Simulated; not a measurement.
V7+, configuration [He] 2s2 2p5 3s2 3p5 (not the ground configuration). Calculated with a radial shooting solver on a logarithmic mesh with Libxc functionals: scalar-relativistic Kohn-Sham, LDA (Slater exchange, Perdew-Wang correlation), spin-polarised, spherical densities, finite nucleus; open shells are filled with parallel spins first; Fermi nuclear charge, rms radius 3.6002 fm.

Unscreened Slater integrals over Kohn-Sham orbitals (hartree). They are taken over the spin-up orbitals.

integral     value
F0(3p,3p)   1.0459
F2(3p,3p)  0.53018
F0(3p,3s)   1.0516
G1(3p,3s)  0.69869
F0(3p,2p)   1.4036
F2(3p,2p)  0.30678
G0(3p,2p)  0.12245
G2(3p,2p)  0.12959
F0(3s,3s)   1.0587
F0(3s,2p)   1.3980
G1(3s,2p)  0.12592
F0(2p,2p)   3.4114
F2(2p,2p)   1.6076

Derived for the open shells (J is the average intra-shell exchange parameter used in DFT+U). 2p: J = F2/5 = 0.3215 hartree. 3p: J = F2/5 = 0.1060 hartree.

Timing: the run behind this took 0.12 s of wall time on one thread (processor not recorded).
